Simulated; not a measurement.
Consider the isomerisation: `C/N=C\[SiH3]` → `C1NC[SiH2]1`.

Isolated molecules relaxed with PBE0-D4/def2-TZVP; ΔE leaves out vibrations. CBS: MP2 limit from def2 TZ/QZ plus the TZ coupled-cluster correction, frozen cores. DFT in def2-TZVPP. B3LYP here is the variant with VWN-RPA as its local correlation; programs differ in this. Close contacts that the SMILES don't draw, and that count in the energies: Si···N 2.31 Å in `C1NC[SiH2]1`.

`C/N=C\[SiH3]`:

```xyz
11

C     1.349   -0.670   -0.681
N     1.336    0.077    0.545
C     0.243    0.548    0.978
Si   -1.494    0.411    0.208
H     2.033   -0.185   -1.383
H     1.756   -1.666   -0.483
H     0.368   -0.781   -1.166
H     0.313    1.106    1.919
H    -1.934   -1.006    0.102
H    -1.543    1.027   -1.144
H    -2.425    1.140    1.106
```

`C1NC[SiH2]1`:

```xyz
11

C    -0.493   -0.940    0.547
N    -1.005    0.430    0.355
C    -0.056    1.031   -0.600
Si    1.188   -0.231    0.057
H    -0.662   -1.330    1.552
H    -0.865   -1.671   -0.186
H    -1.978    0.487    0.082
H    -0.303    0.858   -1.658
H     0.099    2.100   -0.444
H     2.052   -0.978   -0.898
H     2.023    0.244    1.191
```

```
           level  ΔE (kJ/mol)  difference from CCSD(T)/CBS
       r2SCAN-D4         -0.2                          1.5
        B3LYP-D4         11.4                         13.1
        BHLYP-D4          2.4                          4.1
         ωB97X-V         -9.7                         -8.0
         ωB97M-V         -7.9                         -6.2
          B2PLYP          7.2                          8.9
             PBE         -1.4                          0.3
            PBE0        -13.5                        -11.8
         r2SCAN0        -11.1                         -9.4
       CAM-B3LYP          1.8                          3.5
    MP2/def2-SVP          5.8                          7.5
   CCSD/def2-SVP         13.8                         15.5
CCSD(T)/def2-SVP         17.5                         19.2
  MP2/def2-TZVPP         -8.2                         -6.5
  MP2/def2-QZVPP        -11.2                         -9.5
    HF/CBS(def2)         16.7                         18.4
     CCSD(T)/CBS         -1.7                            0
```

Largest T1 diagnostic among the species: 0.012.

In def2-TZVPP, CCSD(T) changes the Hartree–Fock value by −13.6 kJ/mol (the triples alone add +2.2 kJ/mol) and MP2 changes it by −25.2 kJ/mol. From BLYP to BHLYP (50 % exact exchange), in def2-TZVPP and without D4, ΔE moves by −22.4 kJ/mol. Leaving LDA and LC-ωPBE aside and taking each functional with its dispersion term where it has one, the values, not all of them listed here, spread over 41.7 kJ/mol, from PBE-QIDH to BLYP-D4. LDA lies −23.8 kJ/mol from PBE without D4.

CCSD(T)/CBS has its own doubt, a few kJ/mol and more with outer-core shells, so smaller differences from it don't rank the levels.

Wall times of runs on species here (11 atoms): BLYP-D4/def2-TZVPP single point (2 runs), 3 to 3.1 s each; BHLYP-D4/def2-TZVPP single point (2 runs), 3.9 to 4.2 s each; B3LYP-D4/def2-TZVPP single point (2 runs), 6.5 s each; B97M-V/def2-TZVPP single point (2 runs), 13 to 15 s each; MP2/def2-QZVPP single point (2 runs), 31 to 33 s each; CCSD(T)/def2-TZVPP single point (2 runs), 7 to 8.3 min each. They ran on 2 threads of Arm Neoverse V1. The hosts were shared, so the times are rough. The program was a development build.
